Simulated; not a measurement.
All-electron atom: Mt0.5+ in [Rn] 5f14 6d(up 3.5, down 3.5) 7s(up 1, down 0.5) (fractional occupations, a model configuration).

All-electron calculation, scalar-relativistic Kohn-Sham, PBEsol, spin-polarised, spherical densities, point nucleus. Program: a radial shooting solver on a logarithmic mesh with Libxc functionals.

Energy parts (hartree):
| part | energy |
|---|---|
| total | -43692.2217 |
| kinetic | 57344.4886 |
| electron-nucleus | -116061.1510 |
| Hartree | 15663.8882 |
| exchange-correlation | -639.4475 |

Orbitals (lengths in bohr, moments of r in powers of bohr):
orbital  occ.  eigenvalue (hartree)   <1/r>      <r^2>
1s up       1             -6599.704   178.2  0.0001530
1s down     1             -6599.704   178.2  0.0001530
2s up       1             -1325.887   41.91   0.002236
2s down     1             -1325.887   41.91   0.002236
2p up       3             -1008.725   30.21   0.002287
2p down     3             -1008.725   30.21   0.002287
3s up       1             -352.3487   14.97    0.01453
3s down     1             -352.3485   14.97    0.01453
3p up       3             -267.5581   11.81    0.01722
3p down     3             -267.5579   11.81    0.01722
3d up       5             -214.4094   10.68    0.01465
3d down     5             -214.4093   10.68    0.01465
4s up       1             -98.96880   6.534    0.06513
4s down     1             -98.96862   6.534    0.06513
4p up       3             -71.57341   5.344    0.08178
4p down     3             -71.57319   5.344    0.08178
4d up       5             -51.33806   4.791    0.08819
4d down     5             -51.33783   4.791    0.08819
4f up       7             -32.11027   4.438    0.08043
4f down     7             -32.11005   4.438    0.08043
5s up       1             -24.91850   3.077     0.2543
5s down     1             -24.91822   3.077     0.2543
5p up       3             -15.89676   2.523     0.3406
5p down     3             -15.89642   2.523     0.3406
5d up       5              -8.63711   2.145     0.4429
5d down     5              -8.63663   2.145     0.4429
6s up       1              -4.31211   1.366      1.104
6s down     1              -4.31147   1.366      1.103
6p up       3              -2.01193   1.039      1.781
6p down     3              -2.01021   1.040      1.777
5f up       7              -1.98346   1.679     0.7055
5f down     7              -1.98283   1.679     0.7052
7s up       1              -0.44580  0.4866      7.613
7s down   0.5              -0.43344  0.4866      7.644
6d up     3.5              -0.36712  0.6636      4.458
6d down   3.5              -0.35930  0.6669      4.423

The highest occupied level is 6d down at -9.777 eV. Spin moment in Bohr magnetons: 0.5. The density falls to 0.001 e/bohr^3 at r = 4.34 bohr.

Run time: the run behind this needed 0.7 s of wall time on one thread (processor not recorded).
